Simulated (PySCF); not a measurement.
NMR parameters of SnEt(SiH3)3

SnEt(SiH3)3, C2H14Si3Sn, point group C1.

Bonds: Sn1-C2, Sn1-Si9, Sn1-Si13, Sn1-Si17, C2-C3. C2 carries H4, H5; C3 carries H6, H7, H8; Si9 carries H10, H11, H12; Si13 carries H14, H15, H16; Si17 carries H18, H19, H20.

GIAO calculations in PySCF 2.14 on the PBE0-D3(BJ)/def2-SVP structure: isolated species, scalar relativity only through the core potential, equivalent atoms averaged; basis pcSseg-1 (def2-TZVP on Sn).

**Question.** Give the isotropic shieldings (ppm) with B3LYP, PBE0.

**Answer.** 
| atoms | environment | B3LYP | PBE0 |
| --- | --- | --- | --- |
| Si9/Si13/Si17 | silicon bonded to Sn, 3 H | 442.1 | 458.1 |
| C3 | carbon bonded to C, 3 H | 162.9 | 168.7 |
| C2 | carbon bonded to C, Sn, 2 H | 168.5 | 175.6 |
| H10/H11/H12/H14/H15/H16/H18/H19/H20 | hydrogen on a silicon bonded to Sn | 27.81 | 27.63 |
| H6/H7/H8 | hydrogen on a carbon bonded to C | 30.04 | 29.96 |
| H4/H5 | hydrogen on a carbon bonded to C, Sn | 30.23 | 30.15 |
| HOMO–LUMO gap (eV) | – | 6.68 | 7.04 |

**Question.** And the chemical shifts, against references computed in the same way?

**Answer.** 
```csv
atoms,"nucleus, reference",B3LYP,PBE0
Si9/Si13/Si17,"$^{29}$Si, TMS",-104.2,-106.1
C3,"$^{13}$C, TMS",16.4,15.7
C2,"$^{13}$C, TMS",10.7,8.8
H10/H11/H12/H14/H15/H16/H18/H19/H20,"$^{1}$H, TMS",3.57,3.64
H6/H7/H8,"$^{1}$H, TMS",1.34,1.31
H4/H5,"$^{1}$H, TMS",1.15,1.11
```

**Question.** Which part of the shielding of Si9/Si13/Si17 depends on the functional?

**Answer.** Diamagnetic: B3LYP 881, PBE0 882 ppm; paramagnetic: B3LYP -439, PBE0 -423 ppm. The diamagnetic part, set mainly by inner electrons, hardly moves; the paramagnetic part goes with low-lying magnetically allowed excitations and carries the spread.

Sn is described by an effective core potential, so it has no shielding of its own here; spin–orbit effects on the atoms bonded to it, which can be large, are absent, and the values of these neighbours are rough.

Wall times with 20 atoms in the input: B3LYP/pcSseg-1 Sn:def2-TZVP NMR shielding, 71 s; PBE0/pcSseg-1 Sn:def2-TZVP NMR shielding, 88 s. They ran on one thread of Intel Xeon at 2.7 GHz. Each time covers all that its run computed. The hosts were shared with other jobs.
